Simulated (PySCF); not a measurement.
PySCF input (TPSS/def2-TZVPD):

```python
from pyscf import gto, scf, dft

mol = gto.M(
    atom='''
    C    -1.20549120   -0.27413528   -0.01142588
    C     0.10214563    0.02322847    0.00096816
    C     1.29544689    0.29459169    0.01227850
    H    -1.60592350   -1.04784115    0.64194216
    H    -1.88926277    0.25301671   -0.67507022
    H     2.34257840    0.53271512    0.02220342
    ''',
    basis='def2-tzvpd',
    charge=1,
    spin=0,
    verbose=4,
)

mf = dft.RKS(mol, xc='tpss').density_fit(auxbasis='def2-universal-jkfit')
mf.grids.level = 3
mf.conv_tol = 1e-9
mf.max_cycle = 100
mf.max_memory = 1500
mf.kernel()
if not mf.converged:
    mf = mf.newton()
    mf.kernel(mf.make_rdm1())
mf.analyze()
```

Output:

```
PySCF version 2.14.0

[INPUT] verbose = 4
[INPUT] num. atoms = 6
[INPUT] num. electrons = 20
[INPUT] charge = 1
[INPUT] spin (= nelec alpha-beta = 2S) = 0
[INPUT] symmetry False subgroup None
[INPUT] Mole.unit = angstrom
[INPUT] Symbol           X                Y                Z      unit          X                Y                Z       unit  Magmom
[INPUT]  1 C     -1.205491200000  -0.274135280000  -0.011425880000 AA   -2.278048213573  -0.518040600281  -0.021591783932 Bohr   0.0
[INPUT]  2 C      0.102145630000   0.023228470000   0.000968160000 AA    0.193027265521   0.043895446593   0.001829557245 Bohr   0.0
[INPUT]  3 C      1.295446890000   0.294591690000   0.012278500000 AA    2.448039831020   0.556697612673   0.023203002220 Bohr   0.0
[INPUT]  4 H     -1.605923500000  -1.047841150000   0.641942160000 AA   -3.034755592003  -1.980132795549   1.213094870212 Bohr   0.0
[INPUT]  5 H     -1.889262770000   0.253016710000  -0.675070220000 AA   -3.570189212637   0.478132286839  -1.275697830650 Bohr   0.0
[INPUT]  6 H      2.342578400000   0.532715120000   0.022203420000 AA    4.426831601322   1.006685679215   0.041958382829 Bohr   0.0

nuclear repulsion = 53.7205419801588
number of shells = 54
number of NR pGTOs = 189
number of NR cGTOs = 138
basis = def2-tzvpd
ecp = {}

******** <class 'pyscf.df.df_jk.DFRKS'> ********
method = DFRKS
initial guess = minao
damping factor = 0
level_shift factor = 0
DIIS = <class 'pyscf.scf.diis.CDIIS'>
diis_start_cycle = 1
diis_space = 8
diis_damp = 0
SCF conv_tol = 1e-09
SCF conv_tol_grad = None
SCF max_cycles = 100
direct_scf = False
XC library pyscf.dft.libxc version 7.1.2
    S. Lehtola, C. Steigemann, M. J. T. Oliveira, and M. A. L. Marques,  SoftwareX 7, 1–5 (2018)
XC functionals = tpss
    J. Tao, J. P. Perdew, V. N. Staroverov, and G. E. Scuseria,  Phys. Rev. Lett. 91, 146401 (2003)
    J. P. Perdew, J. Tao, V. N. Staroverov, and G. E. Scuseria,  J. Chem. Phys. 120, 6898 (2004)
    J. Tao, J. P. Perdew, V. N. Staroverov, and G. E. Scuseria,  Phys. Rev. Lett. 91, 146401 (2003)
    J. P. Perdew, J. Tao, V. N. Staroverov, and G. E. Scuseria,  J. Chem. Phys. 120, 6898 (2004)
radial grids:
    Treutler-Ahlrichs [JCP 102, 346 (1995); DOI:10.1063/1.469408] (M4) radial grids

becke partition: Becke, JCP 88, 2547 (1988); DOI:10.1063/1.454033
pruning grids: <function nwchem_prune>
grids dens level: 3
symmetrized grids: False
atomic radii adjust function: <function treutler_atomic_radii_adjust>
small_rho_cutoff = 0
Set gradient conv threshold to 3.16228e-05
Initial guess from minao.
tot grids = 71784
init E= -116.272396298473

WARN: 1 small eigenvectors of overlap matrix removed because of linear dependency between AOs.

[...]
cycle= 9 E= -115.754928348679  delta_E= -2.59e-10  |g|= 8.8e-06  |ddm|= 3.8e-05
  HOMO = -0.5228268560586  LUMO = -0.437765156252254  gap/eV = 2.31465
Extra cycle  E= -115.754928348456  delta_E= 2.23e-10  |g|= 2.76e-05  |ddm|= 2.78e-05
converged SCF energy = -115.754928348456
**** SCF Summaries ****
Total Energy =                        -115.754928348456190
Nuclear Repulsion Energy =              53.720541980158778
One-electron Energy =                 -254.922781016167733
Two-electron Energy =                   85.447310687552772
Two-electron Coulomb Energy =          102.476731304148728
DFT Exchange-Correlation Energy =      -17.029420616595953
HOMO-LUMO gap [eV] =                     2.314646748947835
**** MO energy ****
MO #1   energy= -10.3392342944161  occ= 2
MO #2   energy= -10.3147675199575  occ= 2
MO #3   energy= -10.2786598102402  occ= 2
MO #4   energy= -1.02434310476937  occ= 2
MO #5   energy= -0.935045597968131 occ= 2
MO #6   energy= -0.765419908312264 occ= 2
MO #7   energy= -0.715115301011114 occ= 2
MO #8   energy= -0.690231444627607 occ= 2
MO #9   energy= -0.580423138788131 occ= 2
MO #10  energy= -0.5228268560586   occ= 2
MO #11  energy= -0.437765156252254 occ= 0
MO #12  energy= -0.261244342846528 occ= 0
MO #13  energy= -0.206512540534902 occ= 0
MO #14  energy= -0.174136292111612 occ= 0
MO #15  energy= -0.139679956195446 occ= 0
MO #16  energy= -0.124065609007214 occ= 0
MO #17  energy= -0.0964406453752868 occ= 0
MO #18  energy= -0.0828138390521573 occ= 0
MO #19  energy= -0.0550531222555451 occ= 0
MO #20  energy= -0.0458105319333606 occ= 0
MO #21  energy= -0.0442824867467058 occ= 0
MO #22  energy= -0.0442086312834688 occ= 0
MO #23  energy= -0.0292527552637506 occ= 0
MO #24  energy= -0.0177642428373101 occ= 0
MO #25  energy= 0.0132893952127919 occ= 0
MO #26  energy= 0.034519067908792  occ= 0
MO #27  energy= 0.0379491527403882 occ= 0
MO #28  energy= 0.0446585669430068 occ= 0
MO #29  energy= 0.0549272603986292 occ= 0
MO #30  energy= 0.0833793270271105 occ= 0
MO #31  energy= 0.0850790085806582 occ= 0
MO #32  energy= 0.101275988535509  occ= 0
MO #33  energy= 0.12099245207208   occ= 0
MO #34  energy= 0.127438482124531  occ= 0
MO #35  energy= 0.131197724056657  occ= 0
MO #36  energy= 0.140892682407002  occ= 0
MO #37  energy= 0.155147260050045  occ= 0
MO #38  energy= 0.162926319025005  occ= 0
MO #39  energy= 0.168983268242082  occ= 0
MO #40  energy= 0.17297239832716   occ= 0
MO #41  energy= 0.186182506883496  occ= 0
MO #42  energy= 0.26296127502924   occ= 0
MO #43  energy= 0.270560482962963  occ= 0
MO #44  energy= 0.27449875278843   occ= 0
MO #45  energy= 0.290679481706098  occ= 0
MO #46  energy= 0.311037783830088  occ= 0
MO #47  energy= 0.311991051684103  occ= 0
MO #48  energy= 0.35130074009793   occ= 0
MO #49  energy= 0.37691712193843   occ= 0
MO #50  energy= 0.379063418834075  occ= 0
MO #51  energy= 0.423370033256408  occ= 0
MO #52  energy= 0.427497803982942  occ= 0
MO #53  energy= 0.431190900871307  occ= 0
MO #54  energy= 0.466606764819206  occ= 0
MO #55  energy= 0.467175945487263  occ= 0
MO #56  energy= 0.477849666110025  occ= 0
MO #57  energy= 0.483319435119333  occ= 0
MO #58  energy= 0.495725418784055  occ= 0
MO #59  energy= 0.52156433372733   occ= 0
MO #60  energy= 0.550848084226178  occ= 0
MO #61  energy= 0.610258749762338  occ= 0
MO #62  energy= 0.649987615815927  occ= 0
MO #63  energy= 0.687181287760339  occ= 0
MO #64  energy= 0.696319275987689  occ= 0
MO #65  energy= 0.72003822986315   occ= 0
MO #66  energy= 0.770390379662313  occ= 0
MO #67  energy= 0.820493414269844  occ= 0
MO #68  energy= 0.859888674563493  occ= 0
MO #69  energy= 0.906784683627123  occ= 0
MO #70  energy= 1.03144431497626   occ= 0
MO #71  energy= 1.15848003198519   occ= 0
MO #72  energy= 1.16143110591717   occ= 0
MO #73  energy= 1.1748361109407    occ= 0
MO #74  energy= 1.22186376454771   occ= 0
MO #75  energy= 1.33487845165759   occ= 0
MO #76  energy= 1.37055489238964   occ= 0
MO #77  energy= 1.49287720529322   occ= 0
MO #78  energy= 1.51404240673299   occ= 0
MO #79  energy= 1.52045018965179   occ= 0
MO #80  energy= 1.5387395413171    occ= 0
MO #81  energy= 1.55585422745115   occ= 0
MO #82  energy= 1.57059656231529   occ= 0
MO #83  energy= 1.59349105821569   occ= 0
MO #84  energy= 1.61575931388931   occ= 0
MO #85  energy= 1.67943670882873   occ= 0
MO #86  energy= 1.68440246096109   occ= 0
MO #87  energy= 1.90111080835809   occ= 0
MO #88  energy= 1.91341649451041   occ= 0
MO #89  energy= 2.06135699393069   occ= 0
MO #90  energy= 2.07710456040475   occ= 0
MO #91  energy= 2.13902922634406   occ= 0
MO #92  energy= 2.21405333343732   occ= 0
MO #93  energy= 2.22886970959472   occ= 0
MO #94  energy= 2.27321881501021   occ= 0
MO #95  energy= 2.32170885303455   occ= 0
MO #96  energy= 2.32577197087722   occ= 0
MO #97  energy= 2.39757483919876   occ= 0
MO #98  energy= 2.42395648081652   occ= 0
MO #99  energy= 2.45824934329471   occ= 0
MO #100 energy= 2.48618179066593   occ= 0
MO #101 energy= 2.57030599186109   occ= 0
MO #102 energy= 2.58325928945364   occ= 0
MO #103 energy= 2.62463759878646   occ= 0
MO #104 energy= 2.63682089123494   occ= 0
MO #105 energy= 2.65345799740947   occ= 0
MO #106 energy= 2.7082845827276    occ= 0
MO #107 energy= 2.79306520727      occ= 0
[...]
```

It need not be the lowest isomer of its formula.
